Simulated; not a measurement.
The numbers below are computed, except where a source is named.
Correlation energies from several functionals, in hartree. Species: Zn [Ar] 3d10 4s2; Lr+ [Rn] 5f14 7s2; Fe3+ [Ar] 3d5; K [Ar] 4s1. Level of theory: non-relativistic Kohn-Sham, exchange-only B88, spin-polarised, spherical densities, point nucleus (a radial shooting solver on a logarithmic mesh with Libxc functionals). Every spin shell is full or empty, so the densities are truly spherical. Functionals are evaluated on that one density, not self-consistently.

| functional | Zn | Lr+ | Fe3+ | K |
|---|---|---|---|---|
| PW92 | -2.6512 | -11.047 | -2.0222 | -1.4878 |
| VWN5 | -2.6636 | -11.090 | -2.0325 | -1.4946 |
| PZ | -2.6472 | -11.062 | -2.0102 | -1.4852 |
| Wigner | -1.5839 | -5.5399 | -1.1356 | -0.94690 |
| Chachiyo | -2.6103 | -10.937 | -1.9833 | -1.4617 |
| LYP | -1.4293 | -5.6804 | -1.0524 | -0.78082 |
| P86 | -1.5937 | -7.4496 | -1.1607 | -0.83268 |
| PW91 | -1.5193 | -7.1160 | -1.1217 | -0.79804 |
| r2SCAN | -1.4329 | -6.7336 | -1.0257 | -0.72849 |
| B95 | -1.6741 | -8.3345 | -1.2254 | -0.85353 |

Cost: 4 timed runs behind this took 0.21 to 0.53 s of wall time each, on one thread (processor not recorded).
